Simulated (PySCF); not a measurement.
Choosing a molecule for a target property.

Species are written as SMILES; each is one conformer at its optimised geometry, gas phase, non-relativistic unless stated. Electronic properties by PySCF.

Dipoles, sizes and rotational constants follow the conformer. The torsions of the flexible species, by atom-mapped SMILES:
- `[CH3:1][CH:2]([CH3:3])[CH2:4][S:5][SiH3:6]`: C1–C2–C4–S5 73°, C2–C4–S5–Si6 -94°
- `[CH3:1][P:2]([CH2:3][PH2:4])[C:5]([F:6])([F:7])[F:8]`: C1–P2–C3–P4 -76°, C1–P2–C5–F6 70°, H–P4–C3–P2 -166°, H–P4–C3–P2 -72°
- `[CH2:1]=[CH:2][PH2+:3][CH3:4]`: C1–C2–P3–C4 -126°

Problem. Wanted: static isotropic polarisability above 94 au (PBE0/def2-SVPD) and HOMO–LUMO gap below 7.5 eV (PBE0/def2-SVPD), at GFN2-xTB geometries. Which candidate meets both?
A. `C(F)(P(C)CP)(F)F`
B. `Cc1nn(C)nc1F`
C. `C=C[PH2+]C`
D. `CC(C)CS[SiH3]`

Solution. D. Computed values:
```csv
species,static isotropic polarisability,HOMO–LUMO gap
C=C[PH2+]C,55.0 au,7.61 eV
Cc1nn(C)nc1F,68.0 au,7.02 eV
C(F)(P(C)CP)(F)F,90.5 au,7.33 eV
CC(C)CS[SiH3],98.1 au,6.88 eV
```

Problem. Wanted: smallest rotational constant below 2 GHz (GFN2-xTB) and HOMO energy above -7 eV (PBE0/def2-SVPD), at GFN2-xTB geometries. Which candidate meets both?
A. `Cc1nn(C)nc1F`
B. `CC(C)CS[SiH3]`
C. `C(F)(P(C)CP)(F)F`
D. `C=C[PH2+]C`

Solution. B. Computed values:
```
         species  smallest rotational constant  HOMO energy
C(F)(P(C)CP)(F)F                     0.724 GHz     -7.61 eV
   CC(C)CS[SiH3]                     1.020 GHz     -6.75 eV
    Cc1nn(C)nc1F                     1.241 GHz     -7.32 eV
      C=C[PH2+]C                     2.933 GHz    -13.51 eV
```

Timing: 4 timed runs behind this (TDDFT PBE0/def2-SVPD; inputs of 12 to 18 atoms) needed 18 to 44 s of wall time each, on one thread of various Arm Neoverse processors. The hosts were shared, so the times are rough.
